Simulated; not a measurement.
Consider the isomerisation: `BC/N=C/[SeH]` → `CBNC=[Se]`.

Computed with an electronic-structure code on PBE0-D4/def2-TZVP structures; ΔE is electronic, products minus reactants. CCSD(T)/CBS adds triple-zeta CCSD(T) − MP2 to the extrapolated MP2 energy (def2 sets, frozen cores). DFT in def2-TZVPP. B3LYP here is the variant with VWN-RPA as its local correlation; programs differ in this. For Se outer-core shells are correlated without core-valence functions, which leaves a few kJ/mol of doubt a bond. Scalar relativity is left out up to krypton. One conformer a species, not always the lowest.

```tsv
level	ΔE (kcal/mol)	difference from CCSD(T)/CBS
PBE-D4	-56.8	0.8
B3LYP-D4	-56.8	0.8
B2PLYP	-57.6	0.0
PBE	-56.8	0.8
r2SCAN	-58.0	-0.4
PBE0	-57.4	0.2
SCS-MP2/def2-TZVPP	-55.2	2.4
CCSD/def2-TZVPP	-55.3	2.3
MP2/def2-QZVPP	-58.6	-1.0
HF/CBS(def2)	-54.5	3.1
CCSD(T)/CBS	-57.6	0
```

Largest T1 diagnostic among the species: 0.017.

In def2-TZVPP, CCSD(T) changes the Hartree–Fock value by −1.5 kcal/mol (the triples alone add −0.8 kcal/mol) and MP2 changes it by −3.2 kcal/mol.

CCSD(T)/CBS has its own doubt, a few kJ/mol and more with outer-core shells, so smaller differences from it don't rank the levels.

Wall times of runs on species here (11 atoms): PBE-D4/def2-TZVPP single point (2 runs), 2.6 to 2.9 s each; PBE0-D4/def2-TZVP vibrational analysis, 7.5 min. They ran on 4 threads of Arm Neoverse V1 or Arm Neoverse V2 (where recorded). Some hosts were shared, so the times are rough. The program was a development build.
